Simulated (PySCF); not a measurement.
Molecule: `InChI=1S/FH.Ga.2H/h1H;;;/q;+1;;/p-1`.

Geometry (Å), atoms numbered from 1 in this order:
```xyz
4

F    -1.123   -1.181   -0.003
Ga    0.072    0.074   -0.006
H     1.538   -0.404   -0.001
H    -0.477    1.516   -0.013
```

Frames of a GFN2-xTB Langevin trajectory at 300 K; GIAO PBE0/pcSseg-1 shieldings in PySCF, gas phase, non-relativistic; equivalent atoms averaged within each frame.

Shifts are taken against calculated references (same method and geometry level): CFCl3 for 19F (σ = 170.95 ppm); 1H (σ = 31.72 ppm) vs TMS. The references are static minima.

Task: How do the shifts (ppm) fluctuate along the trajectory?

Result: 
| time (fs) | F1 | H3/H4 |
| --- | --- | --- |
| 250 | -82.0 | 6.06 |
| 425 | -106.6 | 6.63 |
| 625 | -112.7 | 6.66 |
| 800 | -83.0 | 6.21 |
| 1000 | -79.8 | 5.51 |
| mean of frames | -92.8 | 6.22 |
| standard deviation | 15.6 | 0.47 |

5 frames give an uncertainty of the mean of about the standard deviation over 2.2 at best, since frames this close in time may not be independent; classical motion lacks zero-point vibration, and the reference would need the same averaging.

Timing: 5 timed runs behind this (PBE0/pcSseg-1 NMR shielding; inputs of 4 atoms) took 1.7 to 2.1 s of wall time each (median 1.9 s), on one thread of Arm Neoverse V1. The hosts were shared with other jobs.
